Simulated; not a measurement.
Species: Sm. Configuration: [Xe] 4f6 6s2.

Calculated with a radial shooting solver on a logarithmic mesh with Libxc functionals: scalar-relativistic Kohn-Sham, PBE, spin-polarised, spherical densities, finite nucleus; open shells are filled with parallel spins first (spin-orbit coupling, left out, can overturn this in heavy ions); Fermi nuclear charge, rms radius 5.0819 fm.

Energy parts (eV):
| part | energy |
|---|---|
| total | -283726.30 |
| kinetic | 303246.48 |
| electron-nucleus | -690718.62 |
| Hartree | 110154.61 |
| exchange-correlation | -6408.76 |

Orbitals (lengths in bohr, moments of r in powers of bohr; r(90%) holds 90 % of the orbital's charge):
orbital  occ.  eigenvalue (eV)      <r>  r(90%)
1s up       1        -46671.51  0.02274  0.0411
1s down     1        -46671.50  0.02274  0.0411
2s up       1        -7625.920  0.09701   0.150
2s down     1        -7625.895  0.09701   0.150
2p up       3        -6802.982  0.08547   0.139
2p down     3        -6802.965  0.08547   0.139
3s up       1        -1670.772   0.2550   0.374
3s down     1        -1668.937   0.2548   0.374
3p up       3        -1413.449   0.2534   0.379
3p down     3        -1411.623   0.2532   0.379
3d up       5        -1064.774   0.2311   0.360
3d down     5        -1063.371   0.2308   0.360
4s up       1        -333.2330   0.5794   0.832
4s down     1        -328.5972   0.5792   0.832
4p up       3        -248.6987   0.6135   0.892
4p down     3        -244.0580   0.6133   0.892
4d up       5        -130.0757   0.6710    1.01
4d down     5        -125.4352   0.6714    1.01
4f up       6          -3.6695   0.9933    1.74
5s up       1         -44.1752    1.403    2.02
5s down     1         -41.4505    1.426    2.06
5p up       3         -23.9245    1.649    2.42
5p down     3         -21.8919    1.688    2.49
6s up       1          -3.6729    4.274    6.32
6s down     1          -3.4328    4.419    6.53

The highest occupied level is 6s down at -3.433 eV. Spin moment in Bohr magnetons: 6. The density falls to 0.001 e/bohr^3 at r = 5.29 bohr.

Time and hardware: the run behind this took 0.34 s on one thread (processor not recorded).
